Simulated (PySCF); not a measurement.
A geometry optimisation, step by step.

Species: C6H3FS2.
Numbering: `[F:1][c:2]1[cH:3][c:4]2[s:5][cH:6][cH:7][c:8]2[s:9]1` (hydrogens: H10 on C3; H11 on C6; H12 on C7)

Computed by this run: PBE0/def2-SV(P) geometry optimisation, gas phase in PySCF 2.14.0; density fitting, grid level 1; the optimiser is geomeTRIC in internal coordinates, started from a GFN2-xTB structure. The frame can shift and turn from step to step; on so coarse a grid that alone can change the energy by a few meV, and forces under 0.02 eV/Å are noise.

Step 0: E = -30626.5086 eV, largest atomic force 0.907 eV/Å
```
atom  x, y, z in Å  |  force x, y, z in eV/Å
F1      3.516    0.378    0.417   -0.609  -0.011  -0.004
C2      2.200    0.241    0.265    0.858   0.180   0.233
C3      1.581   -0.454   -0.720   -0.004   0.043   0.059
C4      0.181   -0.373   -0.552   -0.296  -0.021  -0.030
S5     -1.181   -0.997   -1.407    0.040   0.064   0.102
C6     -2.255   -0.246   -0.275    0.219  -0.260  -0.387
C7     -1.620    0.446    0.705    0.139   0.053   0.070
C8     -0.220    0.374    0.547    0.295   0.004   0.006
S9      1.139    1.007    1.416    0.070  -0.011  -0.020
H10     2.087   -0.982   -1.505    0.418  -0.291  -0.436
H11    -3.310   -0.369   -0.413   -0.747  -0.059  -0.058
H12    -2.118    0.976    1.495   -0.383   0.310   0.465
```

Step 1: E = -30626.5491 eV, largest atomic force 0.187 eV/Å
```
atom  x, y, z in Å  |  force x, y, z in eV/Å
F1      3.579    0.476    0.332    0.122  -0.046  -0.012
C2      2.288    0.287    0.175   -0.165   0.073   0.051
C3      1.676   -0.432   -0.806    0.073  -0.060  -0.076
C4      0.263   -0.374   -0.628   -0.049  -0.025  -0.021
S5     -1.100   -1.021   -1.466    0.009  -0.019  -0.039
C6     -2.193   -0.280   -0.348   -0.049  -0.010  -0.001
C7     -1.560    0.432    0.634   -0.042   0.041   0.062
C8     -0.150    0.375    0.469    0.038   0.035   0.036
S9      1.207    1.039    1.322    0.004   0.007   0.004
H10     2.216   -0.960   -1.595   -0.023   0.031   0.030
H11    -3.269   -0.413   -0.481    0.059  -0.007  -0.001
H12    -2.083    0.969    1.430    0.023  -0.020  -0.034
```

Step 2: E = -30626.5493 eV, largest atomic force 0.101 eV/Å
```
atom  x, y, z in Å  |  force x, y, z in eV/Å
F1      3.580    0.448    0.333    0.043   0.050   0.052
C2      2.282    0.288    0.178    0.044  -0.021  -0.057
C3      1.675   -0.428   -0.809   -0.073   0.019   0.068
C4      0.262   -0.367   -0.629   -0.003  -0.007  -0.041
S5     -1.097   -1.018   -1.470    0.010   0.019   0.048
C6     -2.189   -0.283   -0.347   -0.062   0.015   0.003
C7     -1.561    0.436    0.635    0.013  -0.025  -0.020
C8     -0.150    0.384    0.469    0.002  -0.009  -0.031
S9      1.206    1.049    1.322    0.029  -0.041  -0.027
H10     2.216   -0.956   -1.595    0.003   0.005   0.011
H11    -3.263   -0.425   -0.478   -0.004  -0.002  -0.001
H12    -2.086    0.970    1.429   -0.002  -0.003  -0.003
```

Step 3: E = -30626.5501 eV, largest atomic force 0.042 eV/Å
```
atom  x, y, z in Å  |  force x, y, z in eV/Å
F1      3.583    0.455    0.339   -0.013   0.007  -0.006
C2      2.286    0.289    0.177   -0.022  -0.005  -0.001
C3      1.675   -0.427   -0.808    0.004  -0.013  -0.004
C4      0.262   -0.369   -0.631    0.010   0.018   0.007
S5     -1.100   -1.018   -1.469    0.013  -0.010  -0.006
C6     -2.194   -0.283   -0.347    0.039   0.013   0.009
C7     -1.561    0.435    0.633   -0.006   0.003   0.013
C8     -0.150    0.382    0.466   -0.013  -0.004  -0.011
S9      1.207    1.046    1.320   -0.006  -0.008   0.001
H10     2.216   -0.956   -1.593    0.009  -0.006  -0.008
H11    -3.267   -0.424   -0.477   -0.008  -0.002  -0.002
H12    -2.084    0.969    1.428   -0.006   0.006   0.008
```

Step 4: E = -30626.5501 eV, largest atomic force 0.039 eV/Å
```
atom  x, y, z in Å  |  force x, y, z in eV/Å
F1      3.581    0.464    0.335    0.004  -0.011  -0.006
C2      2.285    0.290    0.176   -0.016   0.007   0.019
C3      1.676   -0.429   -0.807    0.009   0.001  -0.007
C4      0.262   -0.370   -0.630   -0.006  -0.001   0.005
S5     -1.098   -1.020   -1.468   -0.008   0.007   0.004
C6     -2.191   -0.282   -0.347   -0.034  -0.008   0.003
C7     -1.562    0.435    0.635    0.019  -0.019  -0.028
C8     -0.151    0.380    0.467    0.026   0.013   0.020
S9      1.205    1.042    1.321    0.005   0.011   0.001
H10     2.217   -0.957   -1.593   -0.002   0.003  -0.001
H11    -3.265   -0.422   -0.479   -0.001  -0.003  -0.002
H12    -2.085    0.969    1.430    0.003  -0.001  -0.005
```

Step 5: E = -30626.5502 eV, largest atomic force under 0.02 eV/Å
```
atom  x, y, z in Å  |  force x, y, z in eV/Å
F1      3.581    0.461    0.335    0.007   0.001   0.005
C2      2.285    0.290    0.177    0.006  -0.001  -0.002
C3      1.676   -0.429   -0.808   -0.005   0.004   0.005
C4      0.262   -0.369   -0.630   -0.007  -0.006  -0.008
S5     -1.098   -1.020   -1.468   -0.001  -0.004  -0.005
C6     -2.193   -0.283   -0.347    0.007  -0.001   0.001
C7     -1.561    0.434    0.634   -0.007   0.005   0.010
C8     -0.150    0.381    0.467   -0.007  -0.001  -0.003
S9      1.206    1.044    1.322    0.004  -0.001  -0.005
H10     2.218   -0.956   -1.593   -0.001   0.004   0.002
H11    -3.266   -0.424   -0.479    0.004   0.000   0.000
H12    -2.085    0.968    1.429    0.001   0.000  -0.001
```

**Question.** Summarise the path.

**Answer.** The energy falls by 0.0416 eV from step 0 to step 5; nine tenths of that is first reached at step 1. It never rises by more than 0.2 meV. The largest force goes from 0.907 to under 0.02 eV/Å. Among the bonds C6–H11 changes most, from 1.071 to 1.091 Å; the atoms move by 0.022 Å rms after alignment.

**Question.** Follow the three bonds and two angles with the largest change from start to end.

**Answer.** 
| step | E above end (eV) | largest force (eV/Å) | C6–H11 (Å) | C7–H12 (Å) | C3–H10 (Å) | C4–C3–H10 (°) | C2–C3–H10 (°) |
| --- | --- | --- | --- | --- | --- | --- | --- |
| 0 | 0.0416 | 0.907 | 1.071 | 1.074 | 1.073 | 125.7 | 124.6 |
| 1 | 0.0011 | 0.187 | 1.092 | 1.093 | 1.092 | 126.9 | 123.6 |
| 2 | 0.0009 | 0.101 | 1.091 | 1.091 | 1.090 | 127.1 | 123.8 |
| 3 | 0.0001 | 0.042 | 1.091 | 1.091 | 1.090 | 127.0 | 123.6 |
| 4 | 0.0001 | 0.039 | 1.091 | 1.091 | 1.090 | 127.0 | 123.6 |
| 5 | 0.0000 | under 0.02 | 1.091 | 1.091 | 1.090 | 127.0 | 123.6 |

What follows is the cost of the whole optimisation. Hardware: one thread of an Arm Neoverse N1, shared host with 64 logical CPUs at a one-minute load of 60. Cost: 68 s, 0.62 GiB resident at most.
